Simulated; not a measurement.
Frontier orbitals of `FC(Br)(Br)Br`.

```xyz
5

F    -1.2231    0.3145    0.6713
C    -0.0855    0.0220    0.0469
Br   -0.4960   -0.4405   -1.7840
Br    0.7416   -1.4707    0.9535
Br    1.0629    1.5747    0.1123
```

The species carries charge 0 and has multiplicity 1. Correlated methods include outer-core shells of Br, which these sets cover unevenly. Scalar relativity is left out up to krypton. The structure was optimised at the PBE0-D4/def2-TZVP level. Basis def2-TZVPP, the Gaussian-basis code of the program.

Orbital energies of one run (eV). Highest occupied ones, from the top: -11.05, -11.44, -11.44, -12.19, -12.19, -12.66, -14.26, -14.26, -18.10, -18.12, -18.12, -21.67, -25.91, -25.91. Empty: 0.21, 1.93, 1.93, 4.33, 5.25, 6.80.

Task: Which functional gave them?
A. ωB97M-V
B. PBE0
C. ωB97X-V
D. LC-ωPBE

Result: D. HOMO energies: LC-ωPBE -11.05, ωB97X-V -10.67, PBE0 -8.31, ωB97M-V -10.51 eV.

LC-ωPBE has ω = 0.4 bohr⁻¹.

Wall times of runs on this molecule (5 atoms): LC-wPBE/def2-TZVPP single point, 2.7 s; PBE0-D4/def2-TZVP vibrational analysis, 2 min. They ran on 4 threads of Arm Neoverse V2. The hosts were shared, so the times are rough. The program was a development build.
